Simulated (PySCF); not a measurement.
## Telling isomers of C6H12F3P apart by NMR

- NMR shieldings at PBE0/pcSseg-1/GIAO
- structure optimised with GFN2-xTB
- program: PySCF
- a single conformation, fast rotation and ring inversion assumed for equivalent nuclei, no solvent model, no relativistic terms

δ = σ(ref) − σ, references computed at the same level: TMS for ¹H and ¹³C. Splittings of carbon signals by F and P are missing where no couplings were computed. Where no couplings were computed, multiplicities follow the n + 1 count of equivalent neighbours, and m marks all less simple cases (inequivalent or close neighbours, rings, F or P nearby). Shifts are as computed. Against solution values, carbons near 30 ppm lie about +3 ppm off and those near 130 ppm about +5 ppm. Of 1211 compounds with measured shifts, 218 miss one by over three times the rms of a fit or turn the order of signals round; such compounds aren't used in these exercises.

(1) Tabulate the signals of `CCP(CC)CC(F)(F)F`, `C=C[P@TB11](C)(C)(C)C(F)(F)F` and their relative energies.

(2) What is the quickest way to tell CCP(CC)CC(F)(F)F from C=C[P@TB11](C)(C)(C)C(F)(F)F?

Results:

(1) 
| SMILES | carbon types | δC | δH | E rel. (kcal/mol) |
| --- | --- | --- | --- | --- |
| CCP(CC)CC(F)(F)F | 1×C 3×CH2 2×CH3 | 136.4, 39.4, 28.2, 12.6 | 2.02 (m, 2H), 1.49 (m, 4H), 1.19 (m, 6H) | 0.0 |
| C=C[P@TB11](C)(C)(C)C(F)(F)F | 1×C 1×CH 1×CH2 3×CH3 | 144.6, 142.9, 131.3, 30.9, 19.2 | 7.20 (m, 1H), 6.28 (m, 1H), 6.02 (m, 1H), 1.88 (m, 6H), 0.56 (m, 3H) | 60.0 |

Energies are electronic energies at PBE0/pcSseg-1 on these geometries, without zero-point or thermal terms, each for the one conformer computed, which needn't be the lowest.

(2) Count the carbon signals: 4 against 5. The first has an sp3 CH2 bonded to P at 39.4 ppm, the second an alkene CH at 144.6 ppm. Their most deshielded carbons lie at 136.4 and 144.6 ppm. In the proton spectra the most deshielded non-exchanging signals are 2.02 (m, 2H) and 7.20 (m, 1H).

Run times: of two timed runs behind this (PBE0/pcSseg-1 NMR shielding; inputs of 22 atoms), the shorter needed 66 s of wall time and the longer 1.7 min, on one thread (processor not recorded).
